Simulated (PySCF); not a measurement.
# Gas-phase XPS of chlorodimethylsilane, computed

Compound: chlorodimethylsilane, C2H7ClSi.
Atom-mapped SMILES: `[CH3:1][SiH:2]([CH3:3])[Cl:4]`

Level of theory: delta-SCF UKS SCAN, pcX-2 on the ionised atom, pcseg-1 elsewhere, spin-free X2C in PySCF. Vertical ΔSCF values, vacuum level as zero.

Q: List the computed XPS lines with their assignment.

A: 
```
atom(s)      bonded to     level  binding energy (eV)  2p1/2 (eV)  count
  C1/C3     3 H and Si      C 1s               290.49           –      2
    Si2  Cl, 2 C and H  Si 2p3/2               107.36      107.99      1
    Si2  Cl, 2 C and H     Si 1s              1847.24           –      1
    Cl4             Si  Cl 2p3/2               205.58      207.23      1
    Cl4             Si     Cl 1s              2828.17           –      1
```

Q: Which photon energy gives electrons from Cl 2p3/2 of Cl4 a kinetic energy of 200 eV, and what is their de Broglie wavelength?

A: hν = 205.58 + 200 = 405.58 eV, recoil neglected; λ = 12.264 Å/√(E/eV) = 0.87 Å.

Q: Which effective nuclear charge Zeff reproduces each element's mean 1s value in the hydrogen-like formula E = 13.606 eV × Zeff²?

A: C (Z = 6): mean 290.5 eV, Zeff = 4.62, Z − Zeff = 1.38; Si (Z = 14): mean 1847.2 eV, Zeff = 11.65, Z − Zeff = 2.35; Cl (Z = 17): mean 2828.2 eV, Zeff = 14.42, Z − Zeff = 2.58. Means run over the listed sites, weighted by atom count.

The first atom of each set that the bonding makes equivalent was ionised and stands for the set. The 2p values aren't plain energy differences: one relaxed spin-free 2p hole is combined with a matrix within the shell (ground-state 2p orbital-energy differences and spin–orbit coupling). 2p3/2, the mean of its two sublevels, lies a third of the splitting below the shell's mean and 2p1/2 two thirds above it; the statistical areas are 2:1. 2p1/2 minus 2p3/2 (ligand field included): Si 0.63 eV, Cl 1.65 eV. Geometry: PBE0-D3(BJ)/def2-SVP; no solvent, vibrations or thermal averaging.

The PySCF run behind this (11 atoms in its input) took 34 s of wall time on one thread of Intel Xeon Platinum 8375C, with a peak memory of 0.51 GiB. The host was shared with other jobs.
